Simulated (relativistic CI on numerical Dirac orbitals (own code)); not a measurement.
Forbidden transitions in Fr79+

These numbers are calculated, not measured: Dirac-Coulomb-Breit CI, orbitals from a KLI potential per configuration, QED by a radiative potential, unscaled Slater integrals (own radial code, finite nucleus).

CI space (outside the closed core 1s2): 2s²2p⁴, 2s2p⁵, 2p⁶, 2s²2p³3s, 2p⁵3s, 2s²2p³3p, 2p⁵3p, 2s²2p³3d, 2p⁵3d, 2s2p⁴3s, 2s2p⁴3p, 2s2p⁴3d, 2s²2p³4s, 2s²2p³4p, 2s²2p³4d, 2s²2p³4f. Levels of other configurations are missing.

| λ vac (Å) | Lower | Upper | Type | A (s⁻¹) | E lower (Ry) | E upper (Ry) |
| --- | --- | --- | --- | --- | --- | --- |
| 0.7734 | 2s²2p⁴ ³P2 [1] | 2s²2p³3p ¹D2 [58] | E2 | 1.71e+12 | 0.00 | 1178.30 |
| 0.7739 | 2s²2p⁴ ³P2 [1] | 2s²2p³3p ³P1 [57] | E2 | 1.08e+12 | 0.00 | 1177.47 |
| 0.7763 | 2s²2p⁴ ³P2 [1] | 2s²2p³3p ³D3 [56] | E2 | 2.08e+12 | 0.00 | 1173.90 |
| 0.7763 | 2s²2p⁴ ³P2 [1] | 2s²2p³3p ³F4 [55] | E2 | 3.67e+12 | 0.00 | 1173.83 |
| 0.7765 | 2s²2p⁴ ³P2 [1] | 2s²2p³3p ¹P1 [54] | E2 | 2.36e+12 | 0.00 | 1173.55 |
| 0.7772 | 2s²2p⁴ ¹S0 [2] | 2s²2p³3p ¹D2 [58] | E2 | 6.97e+11 | 5.76 | 1178.30 |
| 0.7772 | 2s²2p⁴ ³P2 [1] | 2s²2p³3p ³P2 [53] | E2 | 1.45e+12 | 0.00 | 1172.48 |
| 0.7773 | 2s²2p⁴ ³P2 [1] | 2s²2p³3p ³P0 [52] | E2 | 3.53e+12 | 0.00 | 1172.32 |
| 0.7774 | 2s²2p⁴ ³P2 [1] | 2s²2p³3p ⁵P3 [51] | E2 | 1.54e+12 | 0.00 | 1172.24 |
| 0.9315 | 2s²2p⁴ ³P2 [1] | 2s²2p³3d ³F°4 [23] | M2 | 2.65e+11 | 0.00 | 978.29 |
| 0.9497 | 2s²2p⁴ ³P1 [3] | 2s²2p³3p ³P1 [59] | E2 | 2.85e+11 | 220.83 | 1180.38 |
| 0.9515 | 2s²2p⁴ ³P2 [1] | 2s²2p³3p ³P0 [18] | E2 | 7.29e+12 | 0.00 | 957.76 |
| 0.9517 | 2s²2p⁴ ³P1 [3] | 2s²2p³3p ¹D2 [58] | E2 | 1.22e+12 | 220.83 | 1178.30 |
| 0.9526 | 2s²2p⁴ ³P1 [3] | 2s²2p³3p ³P1 [57] | E2 | 1.80e+12 | 220.83 | 1177.47 |
| 0.9531 | 2s²2p⁴ ¹D2 [4] | 2s²2p³3p ¹D2 [58] | E2 | 3.63e+12 | 222.16 | 1178.30 |
| 0.9539 | 2s²2p⁴ ¹D2 [4] | 2s²2p³3p ³P1 [57] | E2 | 2.64e+12 | 222.16 | 1177.47 |
| 0.9561 | 2s²2p⁴ ³P1 [3] | 2s²2p³3p ³D3 [56] | E2 | 6.10e+11 | 220.83 | 1173.90 |
| 0.9565 | 2s²2p⁴ ³P1 [3] | 2s²2p³3p ¹P1 [54] | E2 | 1.11e+12 | 220.83 | 1173.55 |
| 0.9566 | 2s²2p⁴ ³P2 [1] | 2s²2p³3p ³P1 [16] | E2 | 2.85e+12 | 0.00 | 952.56 |
| 0.9567 | 2s²2p⁴ ³P2 [1] | 2s²2p³3p ³D3 [15] | E2 | 2.83e+12 | 0.00 | 952.49 |
| 0.9575 | 2s²2p⁴ ¹D2 [4] | 2s²2p³3p ³D3 [56] | E2 | 8.59e+11 | 222.16 | 1173.90 |
| 0.9575 | 2s²2p⁴ ¹D2 [4] | 2s²2p³3p ³F4 [55] | E2 | 1.40e+12 | 222.16 | 1173.83 |
| 0.9576 | 2s²2p⁴ ³P1 [3] | 2s²2p³3p ³P2 [53] | E2 | 1.26e+12 | 220.83 | 1172.48 |
| 0.9578 | 2s²2p⁴ ³P1 [3] | 2s²2p³3p ⁵P3 [51] | E2 | 8.03e+11 | 220.83 | 1172.24 |
| 0.9578 | 2s²2p⁴ ¹D2 [4] | 2s²2p³3p ¹P1 [54] | E2 | 3.26e+11 | 222.16 | 1173.55 |
| 0.9591 | 2s²2p⁴ ¹D2 [4] | 2s²2p³3p ³P0 [52] | E2 | 1.33e+12 | 222.16 | 1172.32 |
| 0.9591 | 2s²2p⁴ ¹D2 [4] | 2s²2p³3p ⁵P3 [51] | E2 | 5.96e+11 | 222.16 | 1172.24 |
| 0.9597 | 2s²2p⁴ ¹S0 [2] | 2s²2p³3p ³P2 [17] | E2 | 1.45e+12 | 5.76 | 955.27 |
| 1.0150 | 2s²2p⁴ ¹D2 [4] | 2s²2p³3p ³P0 [38] | E2 | 3.63e+12 | 222.16 | 1119.97 |
| 1.0190 | 2s²2p⁴ ³P1 [3] | 2s²2p³3p ³D1 [37] | E2 | 1.82e+12 | 220.83 | 1115.11 |
| 1.0199 | 2s²2p⁴ ³P1 [3] | 2s²2p³3p ³P2 [36] | E2 | 5.95e+11 | 220.83 | 1114.28 |
| 1.0202 | 2s2p⁵ ³P°2 [5] | 2s2p⁴3p ³P°0 [49] | E2 | 3.62e+12 | 259.89 | 1153.09 |
| 1.0205 | 2s²2p⁴ ¹D2 [4] | 2s²2p³3p ³D1 [37] | E2 | 1.82e+12 | 222.16 | 1115.11 |
| 1.0215 | 2s²2p⁴ ¹D2 [4] | 2s²2p³3p ³P2 [36] | E2 | 2.40e+12 | 222.16 | 1114.28 |
| 1.0249 | 2s²2p⁴ ³P1 [3] | 2s²2p³3p ³F3 [35] | E2 | 6.95e+11 | 220.83 | 1110.00 |
| 1.0250 | 2s²2p⁴ ³P2 [1] | 2s²2p³3p ³D2 [14] | M1 | 1.50e+11 | 0.00 | 889.05 |
| 1.0250 | 2s²2p⁴ ³P2 [1] | 2s²2p³3p ³D2 [14] | E2 | 4.91e+12 | 0.00 | 889.05 |
| 1.0250 | 2s²2p⁴ ³P2 [1] | 2s²2p³3p ³P1 [13] | M1 | 2.50e+11 | 0.00 | 889.01 |
| 1.0250 | 2s²2p⁴ ³P2 [1] | 2s²2p³3p ³P1 [13] | E2 | 3.55e+12 | 0.00 | 889.01 |
| 1.0262 | 2s²2p⁴ ³P1 [3] | 2s²2p³3p ³F2 [34] | E2 | 3.24e+12 | 220.83 | 1108.87 |
| 1.0264 | 2s²2p⁴ ¹D2 [4] | 2s²2p³3p ³F3 [35] | E2 | 4.18e+12 | 222.16 | 1110.00 |
| 1.0268 | 2s²2p⁴ ³P1 [3] | 2s²2p³3p ⁵P1 [33] | M1 | 2.51e+11 | 220.83 | 1108.30 |
| 1.0268 | 2s²2p⁴ ³P1 [3] | 2s²2p³3p ⁵P1 [33] | E2 | 7.06e+11 | 220.83 | 1108.30 |
| 1.0284 | 2s²2p⁴ ¹D2 [4] | 2s²2p³3p ⁵P1 [33] | E2 | 7.08e+11 | 222.16 | 1108.30 |
| 1.0317 | 2s²2p⁴ ¹S0 [2] | 2s²2p³3p ³D2 [14] | E2 | 1.35e+12 | 5.76 | 889.05 |

Terms are leading LS components. Brackets give the number of a level in order of energy, since labels repeat. The list gives strong lines, with weight on those to low levels, among the lowest 200 of 342 levels, so that lines to higher ones, which can be the strongest, are missing. Levels whose partners in the same complex of configurations lie outside the list can be far off, and so can their lines. Rates are taken at the computed energies, electric ones in the length gauge.

At this charge energies of transitions that change n are usually good to better than 1 %, and those within a shell (Δn = 0) to a few per cent.

LS names give the leading component of a level, which can be under half, so a name can repeat, a term be missing and a line seem to break the LS rules.

The calculation behind this took 0.94 s on one thread (processor not recorded).
